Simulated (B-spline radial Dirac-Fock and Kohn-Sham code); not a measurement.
Radiative decay of the 1s hole in Es⁴⁺

System: einsteinium as Es⁴⁺ in the configuration [Rn] 5f9, inside a Watson sphere of charge -4 and radius 1.6 Å (a model of the Madelung potential; inside it an electron's potential energy is raised by 36.0 eV).

Input of the calculation (task.json; shells as n, l, electrons):

```json
{"items": [{
  "Z": 99,
  "q": 4,
  "cfg": [[1, 0, 2], [2, 0, 2], [2, 1, 6], [3, 0, 2], [3, 1, 6], [3, 2, 10], [4, 0, 2], [4, 1, 6], [4, 2, 10], [4, 3, 14], [5, 0, 2], [5, 1, 6], [5, 2, 10], [5, 3, 9], [6, 0, 2], [6, 1, 6]],
  "A": 252,
  "rrms": 5.8505,
  "watson": [-4, 1.6],
  "do": ["binding", "quiet", "decay"],
  "holes": ["K", "L1", "L2", "L3", "M1", "M2", "M3", "M4", "M5", "N1", "N2", "N3", "N4", "N5", "N6", "N7"]
}]}
```

Command: `python xray_run.py task.json out`

Level of theory: independent-particle radiative and Coulomb Auger rates from relativistic LDA hole-state orbitals, with Dirac-Fock energies; a B-spline atomic structure program.

```
        line  multipole  energy (eV)  rate (s⁻¹)  share (%)
        K-L1         M1     111599.7    3.73e+14      0.202
  Kα2 (K-L2)         E1     112527.7    5.61e+16       30.4
  Kα1 (K-L3)         E1     118009.0    8.66e+16       46.8
        K-M1         M1     131402.6    1.21e+14     0.0653
  Kβ3 (K-M2)         E1     131824.6    9.99e+15       5.40
  Kβ1 (K-M3)         E1     133121.9    2.00e+16       10.8
Kβ5'' (K-M4)         E2     133772.2    4.15e+14      0.224
 Kβ5' (K-M5)         E2     134020.6    4.52e+14      0.244
        K-N1         M1     136502.7    3.63e+13     0.0196
Kβ2'' (K-N2)         E1     136697.9    2.55e+15       1.38
 Kβ2' (K-N3)         E1     137051.4    5.38e+15       2.91
        K-N4         E2     137358.3    1.29e+14     0.0697
        K-N5         E2     137421.4    1.41e+14     0.0764
        K-O2         E1     138034.8    6.61e+14      0.358
        K-O3         E1     138124.2    1.39e+15      0.754
        K-O4         E2     138246.3    3.00e+13     0.0162
        K-O5         E2     138259.8    3.25e+13     0.0176
        K-P2         E1     138363.6    1.26e+14     0.0680
        K-P3         E1     138380.2    2.48e+14      0.134
```

The listed lines hold 100.0 % of the radiative rate. The radiative width is 122 eV in the length form and 125 eV in the velocity form; the two differ because the transition energies are not eigenvalue differences of the potential that gave the orbitals. Kα2/Kα1 is 0.648 and Kβ/Kα is 0.292.

Values without a named source are computed, but for edge energies of neutral atoms, which are taken from tables.
